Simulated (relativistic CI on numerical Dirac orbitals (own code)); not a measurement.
# Fm⁵⁹⁺: sensitivity of the levels to the model

Base calculation: Dirac-Coulomb-Breit CI, orbitals from a KLI potential per configuration, a model potential for QED, unscaled Slater integrals.

Configurations in the expansion (outside the closed core [Ar] 3d10): 4s²4p⁶4d⁵, 4s²4p⁶4d⁴4f, 4s²4p⁵4d⁶, 4s²4p⁵4d⁵4f, 4s4p⁶4d⁶, 4s4p⁶4d⁵4f, 4s²4p⁶4d⁴5s, 4s²4p⁶4d³4f5s, 4s²4p⁶4d⁴5p, 4s²4p⁶4d⁴5d, 4s²4p⁵4d⁵5s, 4s²4p⁶4d⁴5f, 4p⁶4d⁶4f, 4s²4p⁶4d³5s5p, 4s4p⁶4d⁴4f5s, 4s²4p⁶4d⁴5g, 4s²4p⁶4d⁴6s, 4p⁶4d⁷, 4p⁵4d⁸, 4p⁵4d⁷4f, 4s²4p⁶4d³5s², 4s²4p⁶4d²4f5s², 4s²4p⁵4d³4f5s², 4s4p⁶4d³4f5s². Double excitations out of closed p, d and f shells are left out; levels of such configurations are missing from the list, as are those of other unlisted configurations, and high levels can miss mixing partners. These lack a partner that the ground configuration has and come out too high: 4s²4p⁵4d⁵5s.

Variants: (1) Breit term removed; (2) only the first 3 configurations. Shifts of the energy above 4s²4p⁶4d⁵ ²D5/2, in cm⁻¹, for the lowest level and the first level of each name with at least 55 % of one term (blank where a level changes its place among those of its configuration and J or its character, or is not in the variant):

```
           Level     Base    Δ(1)   Δ(2)
 4s²4p⁶4d⁵ ²D5/2        0       0      0
 4s²4p⁶4d⁵ ²D3/2   878496  +10607  -4130
 4s²4p⁶4d⁵ ⁴G9/2  1388226  +26737  +5123
4s²4p⁶4d⁵ ²I13/2  1405823  +31261  +7824
 4s²4p⁶4d⁵ ⁴D1/2  1414103  +22332  +2402
 4s²4p⁶4d⁵ ²G7/2  1467157  +26596  +4722
 4s²4p⁶4d⁵ ⁴F5/2  1480754  +22874  -1535
 4s²4p⁶4d⁵ ²P3/2  1632345  +22481  +1336
```

At this charge energies of transitions that change n are usually good to better than 1 %, and those within a shell (Δn = 0) to a few per cent.

Ionisation energy from the two ground configurations alone: base 3809.62 eV; Breit term removed 3811.98 eV. The NIST ASD value (theoretical) is 3810 eV.

LS names give the leading component of a level, which can be under half, so a name can repeat, a term be missing and a line seem to break the LS rules.

Timing: 3 timed runs behind this needed 0.56 to 16 s of wall time each, on one thread of Intel Xeon Platinum 8375C (Ice Lake). The hosts were shared with other jobs, which can slow a run.
